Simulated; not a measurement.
Reactions of CH₃ClMg (`[CH3][Mg][Cl]`).

Computed with an electronic-structure code on PBE0-D4/def2-TZVP structures; ΔE is electronic, products minus reactants. CCSD(T)/CBS adds triple-zeta CCSD(T) − MP2 to the extrapolated MP2 energy (def2 sets, frozen cores). This one scheme is used for every species. DFT in def2-TZVPP. def2 core potentials past Kr. For Hf, I, Mg, Mo, Sn, V outer-core shells are correlated without core-valence functions, which leaves a few kJ/mol of doubt a bond. Scalar relativity is left out up to krypton. Each species was taken in one conformer, which may not be the lowest.

| reaction | r2SCAN-D4 (kJ/mol) | CCSD(T)/CBS(def2) (kJ/mol) |
| --- | --- | --- |
| `[CH3][Mg][Cl]` + `[NH2][Hf]([NH2])([OH])[F]` → `[CH3][Mg][OH]` + `[NH2][Hf]([NH2])([F])[Cl]` | 44 | 43 |
| `[CH3][Mg][Cl]` + `CNC` → `[CH3][Mg][N](C)C` + HCl | 167 | 160 |
| `[CH3][Mg][Cl]` + `[CH3][Mo](=[NH])(=[NH])[F]` → `[CH3][Mg][CH3]` + `[NH]=[Mo](=[NH])([F])[Cl]` | 88 | 90 |
| `[CH3][Mg][Cl]` + `CCCNC` → `C[CH2][Mg][Cl]` + `CCNC` | 22 | 21 |
| `[CH3][Mg][Cl]` + `C[N](C)[V]([OH])([Cl])=[N]C(C)(C)C` → `[CH3][Mg][N](C)C` + `CC(C)(C)[N]=[V]([OH])([Cl])[Cl]` | 110 | 117 |
| `[CH3][Mg][Cl]` + `[NH]=[Mo](=[NH])([OH])[F]` → `[CH3][Mg][F]` + `[NH]=[Mo](=[NH])([OH])[Cl]` | 16 | 1 |
| `[CH3][Mg][Cl]` + `NC(F)O[SiH3]` → `[SiH3][O][Mg][Cl]` + `CC(N)F` | -171 | -180 |
| `[CH3][Mg][Cl]` + `F[SiH2]B[SiH3]` → `[F][Mg][Cl]` + `C[SiH2]B[SiH3]` | -56 | -52 |
| `[CH3][Mg][Cl]` + `[SiH3]OCS` → `[SH][Mg][Cl]` + `CCO[SiH3]` | -157 | -155 |
| `[CH3][Mg][Cl]` + `[SnH3][I]` → `[CH3][MgH]` + `[Cl][SnH2][I]` | 121 | 120 |

Largest T1 diagnostic: 0.025, for `CC(C)(C)[N]=[V]([OH])([Cl])[Cl]`, so its coupled-cluster energy is less sure.

Wall times of runs on species here (2 to 27 atoms): PBE0-D4/def2-TZVPP single point (30 runs), 0.2 to 6 s each on 2 to 11 threads, plus one NVIDIA H100 GPU for 2 of the runs; CCSD(T)/def2-TZVPP single point (30 runs), 0.25 s to 7.4 min each on 2 to 11 threads, plus one NVIDIA H100 GPU for 2 of the runs. They ran on various Arm Neoverse and Intel Xeon processors (where recorded). Some hosts and some GPUs were shared, and the program was a development build.
